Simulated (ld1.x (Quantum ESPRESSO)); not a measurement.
**palladium (Pd): PAW pseudisation with PBE, scalar-relativistic reference atom.**

palladium (Pd), PAW, made with ld1.x (Quantum ESPRESSO) 7.5 (PBE, scalar-relativistic). Core [Ar] 3d10, reference 4s2 4p6 4d10 5s0 5p0. Waves: 4s (bound): rcut 1.25, rcutus 1.65 bohr; 5s (bound, empty): rcut 1.25, rcutus 1.65 bohr; 4p (bound): rcut 1.40, rcutus 1.65 bohr; 5p (bound, empty): rcut 1.40, rcutus 1.65 bohr; 4d (bound): rcut 1.15, rcutus 1.50 bohr; 4d channel at 2.6 Ry: rcut 1.15, rcutus 1.50 bohr. Local part: all-electron potential smoothed inside 1.40 bohr (lloc = -1). Core correction: Bessel-smoothed model core, default radius (core density twice the valence density). Augmentation charge: PSQ, inside the norm-conserving radii.

Task: Is the overlap operator S = 1 + Σ q|β⟩⟨β| positive definite (Bessel basis up to 400 Ry)?

Result: No: its lowest eigenvalue is -0.147, in the p channel, so the generalised eigenproblem breaks down once the basis is large enough.

Task: Tests: 4s2 4p6 4d9 5s0 5p0; 4s2 4p6 4d8 5s0 5p0; 4s2 4p6 4d7 5s0 5p0; 4s2 4p6 4d9 5s1 5p0; 4s1 4p6 4d10 5s0 5p0; 4s2 4p6 4d9 5s0 5p1; 4s2 4p6 4d6 5s0 5p0. Which has the largest error in its energy relative to the reference configuration, and how large is it?

Result: 4s2 4p6 4d6 5s0 5p0, with +68 meV (all-electron minus pseudo) on +113.64 eV.

The ghost test of this file was not conclusive. Its overlap operator is not positive definite in a basis up to 400 Ry (lowest eigenvalue p -0.15), so the file is unfit for use: the generalised eigenproblem breaks down once the basis is large enough, and its test numbers describe a broken file.

Timing: the calculation behind this took 2.3 s on one thread (processor not recorded).
